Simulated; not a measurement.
```yaml
crystal:
  periodic: [false, false, false]
  atoms:
    - {symbol: Ni, position_ang: [0.126605, -0.560367, 0.124454]}
    - {symbol: F, position_ang: [-0.981749, -0.152956, -1.078109]}
    - {symbol: F, position_ang: [0.855144, 0.713314, 0.953646]}
basis:
  gaussian: {orbitals: def2-TZVP, initial_orbitals: start.molden}
hamiltonian: {xc: pbe}
correlation: {method: rpa}
scf: {omitted_lower_state_checks: [starts]}
```

The file start.molden holds the orbitals of an earlier run on this structure, at another level or in another basis.

```sh
$ dft run in.yaml --threads 4 --pin off --events-out ev --progress --plain --max-ram 3916MiB
```

Shortened log:

```
Functional definition: PBE
850 factors; integrals over basis functions are off by at most 8.5e-4 eV
mean field evaluation 1: about -46468.1105 eV, gradient 1.1e1 eV
mean field evaluation 2: about -46468.4133 eV, gradient 5.4e-1 eV
mean field evaluation 4: about -46468.4134 eV, gradient 4.7e-3 eV
mean field evaluation 8: about -46468.4134 eV, gradient 3.1e-6 eV
mean field -46468.41342949 eV, -1707.6826961117 hartree, gradient 3.1e-6 eV, S^2 0.000000; 0 other end points of the search recorded, 0 dependent functions left out; unrestricted orbitals would lower it
mean field evaluation 16: about -46417.7421 eV, gradient 3.2e-1 eV
7 core orbitals not correlated: weight in the atoms' cores, before any rotation towards them, 1.000 or more for the frozen orbitals, at most 0.000 for the correlated occupied ones
reference -46412.15392437 eV, -1705.6151974329 hartree; 16, 16 occupied and 84, 84 virtual orbitals, 850 factors
Error: the energy between an occupied orbital and the lowest state that it is excited into in its spin channel is -0.1443 eV and must be positive: a state without a gap has no random-phase energy
```

(1) Can the result of this run be used?

Answers

(1) No. The run stopped with an error. The reference has no gap: an occupied orbital lies above an empty one, and the correlation energy can't be formed.

Timing: the calculation behind this (3 atoms in its input) lasted 2.3 s of wall time on 4 threads of Arm Neoverse V1. The host was shared, and the program was a development build.
